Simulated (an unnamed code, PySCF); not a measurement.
Complex: HF (SMILES F) (first 2 atoms) with CH6Si (SMILES C[SiH3]); geometry from B3LYP-D3(BJ)/def2-TZVP, rigid monomers moved along the line of their centres of mass till H2···H8 is 1.54 Å.
(charge 0, multiplicity 1):
```xyz
10

F      0.4622     0.6342    -0.3607
H      0.7698     0.1600     0.3807
C     -1.1686     0.5600     2.4957
Si     0.3292    -0.4978     2.8591
H     -0.8720     1.5692     2.2064
H     -1.8090     0.6306     3.3767
H     -1.7555     0.1372     1.6791
H      1.2030    -0.5908     1.6489
H     -0.0454    -1.8855     3.2133
H      1.1652     0.0771     3.9370
```

Counterpoise-corrected where a basis set is named; no monomer relaxation. Rows marked so take none.

Correlated levels freeze the cores. CBS: X⁻³ extrapolation of the correlation energy, Hartree–Fock from the larger set. Rows in 6-31G*, STO-3G carry no dispersion term and start afresh at each structure (6-31G* with six Cartesian d functions). MP2/6-31G* freezes PySCF's default core.

The values were computed with the unnamed code (Gaussian orbitals); PySCF for 6-31G* rows, STO-3G rows.

Q: What is the computed interaction energy (MP2/6-31G*)?

A: 1.4 kcal/mol

Q: Give the interaction energy at the level MP2/CBS(aug-cc-pV(D+d)Z, aug-cc-pV(T+d)Z) + ΔCCSD(T)/aug-cc-pV(D+d)Z.

A: -1.9 kcal/mol

Q: Estimate the interaction energy that HF/STO-3G (no counterpoise) returns for this input.

A: 4.7 kcal/mol

The unnamed code is an electronic-structure program.
